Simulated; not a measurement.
Values are calculated unless marked as measured or tabulated.
Question: The mean radii <r> (bohr) of the occupied orbitals of an atom or ion are listed with their occupations. Code: a radial shooting solver on a logarithmic mesh with Libxc functionals. Model: Dirac Kohn-Sham, PBE, spin-unpolarised, spherical densities, point nucleus.

orbital  occ.      <r>
1s1/2       2  0.01409
2s1/2       2  0.05841
2p1/2       2  0.04745
2p3/2       4  0.05741
3s1/2       2   0.1520
3p1/2       2   0.1430
3p3/2       4   0.1610
3d3/2       4   0.1390
3d5/2       6   0.1443
4s1/2       2   0.3314
4p1/2       2   0.3303
4p3/2       4   0.3663
4d3/2       4   0.3643
4d5/2       6   0.3753
4f5/2       6   0.3677
4f7/2       8   0.3732
5s1/2       2   0.6983
5p1/2       2   0.7294
5p3/2       4   0.8089
5d3/2       4   0.9169
5d5/2       6   0.9459
6s1/2       2    1.554
6p1/2       2    1.742
6p3/2       4    1.966
6d3/2       1    2.825
5f5/2       1    1.644

Name the element and its charge. Open shells, if any, fill j = l - 1/2 first.

Answer: Z = 90, thorium, charge +2: Th2+ in [Rn] 5f1 6d1. The 1s radius gives Z: for a bare nucleus <r> = (2 gamma + 1)/(2Z) with gamma = sqrt(1 - (Z/c)^2), 0.01393 bohr for Z = 90, and screening makes it slightly larger (0.01409 here). The occupations add up to 88, and the charge is Z minus that.

The calculation behind this needed 0.3 s of wall time on one thread (processor not recorded).
